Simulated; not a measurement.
Reactions of `C#CC(O)S`.

Calculated with an electronic-structure code (gas phase, PBE0-D4/def2-TZVP geometries, no zero-point term in ΔE). CCSD(T)/CBS adds triple-zeta CCSD(T) − MP2 to the extrapolated MP2 energy (def2 sets, frozen cores). This one scheme is used for every species. Functionals use def2-TZVPP. For Ga outer-core shells are correlated without core-valence functions, which leaves a few kJ/mol of doubt a bond. Scalar relativity is left out up to krypton. One conformer a species, not always the lowest.

```tsv
reaction	CCSD(T)/CBS(def2) (kJ/mol)
`C#CC(O)S` → `C=CC(O)=S`	?
`C#CC(O)S` + HCl → `C#CC(O)Cl` + H₂S	?
`C#CC(O)S` + H₂ → `C#CCS` + H₂O	-104
`C#CC(O)S` → `O=C1CSC1`	-141
`C#CC(O)S` → `OCC#CS`	?
`C#CC(O)S` + `[GaH3]` → `C#[C][GaH2]` + `OCS`	-69
`C#CC(O)S` → `C=CSC=O`	-127
`C#CC(O)S` + H₂ → `C#CCO` + H₂S	-66
`C#CC(O)S` → `C#CS(C)=O`	82
`C#CC(O)S` + H₂ → `OCS` + acetylene	-39
```

(1) Fill in the missing values. (An estimate is asked.)

Largest T1 diagnostic: 0.018, for `C=CC(O)=S`.

Answers

(1) The program gave: `C#CC(O)S` → `C=CC(O)=S`: -149.3 kJ/mol; `C#CC(O)S` + HCl → `C#CC(O)Cl` + H₂S: +7.4 kJ/mol; `C#CC(O)S` → `OCC#CS`: -5.0 kJ/mol.

Wall times of runs on species here (2 to 9 atoms): PBE0-D4/def2-TZVPP single point (17 runs), 0.05 to 5 s each; PBE0-D4/def2-TZVP vibrational analysis (17 runs), 0.15 s to 3.2 min each. They ran on 2 to 4 threads of various AMD EPYC, Arm Neoverse and Intel Xeon processors (where recorded). Some hosts were shared with other jobs. The program was a development build.
